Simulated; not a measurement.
BH3 adduct: vertical IE (eV) at several levels, gas phase, relaxed structures. Core potentials for Te in the def2 sets, no spin–orbit coupling. A dash marks a value that wasn't run or was left out as unsound. The structures are stationary points that may keep the symmetry of their start. Remarks come from the PBE and PBE0 runs and from stability tests at other levels; not every state was tested. HOMO above LUMO (over both spins in singlets and doublets, within one spin in higher multiplets; at PBE or PBE0), or a gap under 0.15 eV within one spin, warns that the state may not be the lowest or that an electron is smeared out.

| species | state | geometry | PBE-D4/def2-TZVP | r2SCAN-D4/def2-TZVP | PBE0-D4/def2-TZVP | remarks |
| --- | --- | --- | --- | --- | --- | --- |
| B(CO)H3 (CH3BO) | singlet to doublet | PBE-D4/def2-TZVP | 12.01 | 12.09 | 12.16 | gap within one spin near zero at PBE or PBE0 (+1 doublet) |
| B(H2O)H3 (BOH5) | singlet to doublet | r2SCAN-D4/def2-TZVP | 10.70 | 10.80 | 10.94 | – |
| B(H2S)H3 (BH5S) | singlet to doublet | B3LYP-D4/def2-TZVP | 10.63 | 10.73 | 10.89 | gap within one spin near zero at PBE or PBE0 (+1 doublet) |
| B(PH3)H3 (BPH6) | singlet to doublet | PBE0-D4/def2-TZVP | 10.82 | 10.89 | 11.02 | – |
| B(NCMe)H3 (C2H6BN) | singlet to doublet | r2SCAN-D4/def2-SVP | – | 9.82 | 9.95 | gap within one spin near zero at PBE or PBE0 (+1 doublet), HOMO above LUMO (+1 doublet) |
| B(NH2Me)H3 (CH8BN) | singlet to doublet | PBE-D4/def2-TZVP | 10.13 | 10.17 | 10.29 | gap within one spin near zero at PBE or PBE0 (+1 doublet) |
| B(SMe2)H3 (C2H9BS) | singlet to doublet | r2SCAN-D4/def2-SVP | 9.70 | 9.79 | 9.95 | gap within one spin near zero at PBE or PBE0 (+1 doublet) |
| B(OMe2)H3 (C2H9BO) | singlet to doublet | PBE-D4/def2-SVP | 9.88 | 10.00 | 10.21 | – |
| B(SeMe2)H3 (C2H9BSe) | singlet to doublet | PBE0-D4/def2-SVP | 9.54 | 9.63 | 9.73 | gap within one spin near zero at PBE or PBE0 (+1 doublet) |
| B(TeMe2)H3 (C2H9BTe) | singlet to doublet | B3LYP-D4/def2-SVP | 8.98 | 8.99 | 9.08 | – |

(1) Estimate the rows for B(NH3)H3 (BNH6) (singlet to doublet, r2SCAN-D4/def2-TZVP geometry); B(PF3)H3 (BPH3F3) (singlet to doublet, B3LYP-D4/def2-SVP geometry); B(AsH3)H3 (BAsH6) (singlet to doublet, B3LYP-D4/def2-TZVP geometry); B(CNMe)H3 (C2H6BN) (singlet to doublet, r2SCAN-D4/def2-SVP geometry).

(1) 
```json
{"species": "B(NH3)H3 (BNH6)", "state": "singlet to doublet", "geometry": "r2SCAN-D4/def2-TZVP", "PBE-D4/def2-TZVP": "10.32", "r2SCAN-D4/def2-TZVP": "10.36", "PBE0-D4/def2-TZVP": "10.48", "remarks": "gap within one spin near zero at PBE or PBE0 (+1 doublet)"}
{"species": "B(PF3)H3 (BPH3F3)", "state": "singlet to doublet", "geometry": "B3LYP-D4/def2-SVP", "PBE-D4/def2-TZVP": "11.99", "r2SCAN-D4/def2-TZVP": "12.12", "PBE0-D4/def2-TZVP": "12.29", "remarks": "–"}
{"species": "B(AsH3)H3 (BAsH6)", "state": "singlet to doublet", "geometry": "B3LYP-D4/def2-TZVP", "PBE-D4/def2-TZVP": "10.73", "r2SCAN-D4/def2-TZVP": "10.81", "PBE0-D4/def2-TZVP": "10.95", "remarks": "–"}
{"species": "B(CNMe)H3 (C2H6BN)", "state": "singlet to doublet", "geometry": "r2SCAN-D4/def2-SVP", "PBE-D4/def2-TZVP": "10.13", "r2SCAN-D4/def2-TZVP": "10.21", "PBE0-D4/def2-TZVP": "10.37", "remarks": "gap within one spin near zero at PBE or PBE0 (+1 doublet)"}
```

Over the 13 species that have every level, the mean is 10.43 at PBE-D4/def2-TZVP, 10.51 at r2SCAN-D4/def2-TZVP, 10.64 at PBE0-D4/def2-TZVP.

Timing: 139 timed runs behind this (inputs of 6 to 13 atoms) took 0.35 to 35 s of wall time each (median 3.4 s), on 2 to 4 threads of various AMD EPYC, Arm Neoverse and Intel Xeon processors. Of these: PBE-D4/def2-TZVP single point (41 runs, 6 to 13 atoms), 0.35 to 18 s each on 2 to 4 threads; B3LYP-D4/def2-TZVP relaxation (2 runs, 7 to 8 atoms), 3.4 to 3.7 s each on 4 threads; PBE-D4/def2-TZVP relaxation (2 runs, 6 to 11 atoms), 4 to 4.8 s each on 2 to 4 threads; r2SCAN-D4/def2-TZVP relaxation (2 runs, 7 to 8 atoms), 4.3 to 4.6 s each on 4 threads; r2SCAN-D4/def2-SVP relaxation (3 runs, 10 to 13 atoms), 7.5 to 18 s each on 4 threads; B3LYP-D4/def2-SVP relaxation (2 runs, 8 to 13 atoms), 7.5 to 23 s each on 4 threads. Launch command of the longest: `dft run in.yaml --threads 4 --pin off --events-out ev --progress --plain --max-ram 3916MiB`. The times give a sense of scale, and aren't a controlled comparison. The hosts were shared, and the program was a development build.
